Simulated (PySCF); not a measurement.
Calculation: PBE-D3(BJ)/def2-TZVP // PBE-D3(BJ)/def2-SVP (PySCF). Isolated molecules, 0 K electronic values unless said otherwise. 

Reference species: [Zn(F)(Cl)] (neutral, multiplicity 1).

```yaml
charge on the central atom (Mulliken): 0.68 e
charge on the central atom (meta-Löwdin): 1.28 e
```

Changed species: [Zn(F)(CH3)] (Y = CH3; the reference has Y = Cl).

Problem. What does the change do to the charge on the central atom (Mulliken) and charge on the central atom (meta-Löwdin)?

Solution. the charge on the central atom (Mulliken) decreases by 0.18 e, to 0.50 e; the charge on the central atom (meta-Löwdin) decreases by 0.14 e, to 1.14 e.
